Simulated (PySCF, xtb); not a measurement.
diethyl ether (C4H10O), SMILES CCOCC.

GFN2-xTB in xtb at its own geometry gives an orbital gap of 11.58 eV and a dipole moment of 1.41 D.

Coordinates come from a PBE0-D3(BJ)/def2-SVP optimisation. The values are those of a single conformer.

Task: What does r2SCAN/def2-TZVP (PySCF) give? (Estimate from the structure and the level; the computed values follow.)

Result: gap 7.29 eV (levels -6.03 and 1.26 eV), dipole 1.07 D.
